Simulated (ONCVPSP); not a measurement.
Building the ONCV potential for radium (Ra) (PBE, scalar-relativistic).

| Quantity | Value |
| --- | --- |
| Element | Ra (Z = 88) |
| Generator | ONCVPSP 4.0.1 |
| Type | optimised norm-conserving Vanderbilt (ONCV) |
| Functional | PBE |
| Relativity | scalar-relativistic |
| Frozen core | [Xe] 4f14 5d10 |
| Valence charge | 10 |
| Reference configuration | 6s2 6p6 7s1 (charge +1) |
| Partial waves | 6s+7s: rc 2.40 bohr, ncon 4, nbas 8, qcut 4.8 1/bohr, 2 projectors; 6p: rc 2.45 bohr, ncon 3, nbas 7, qcut 3.3 1/bohr, 2 projectors, debl 1.1 Ha; d scattering state at 0.05 Ha: rc 2.35 bohr, ncon 4, nbas 7, qcut 4 1/bohr, local |
| Local potential | the d channel |
| Core correction | none |

* Cutoffs needed: 8.5 Ha and 25 Ha (the cutoffs (Ha) at which the residual kinetic energy of the hardest occupied pseudo-wave falls to 1 and 0.1 mHa per electron)
* Ghost test: no bound ghost flagged; GHOST(+) flags only above 600 eV
* Largest excitation error: +7.1 meV (all-electron minus pseudo) for 6s2 6p6 6d1 7s0, out of 4 test configurations

The ONCVPSP run behind this needed 5.3 s (wall time) on one thread (processor not recorded).
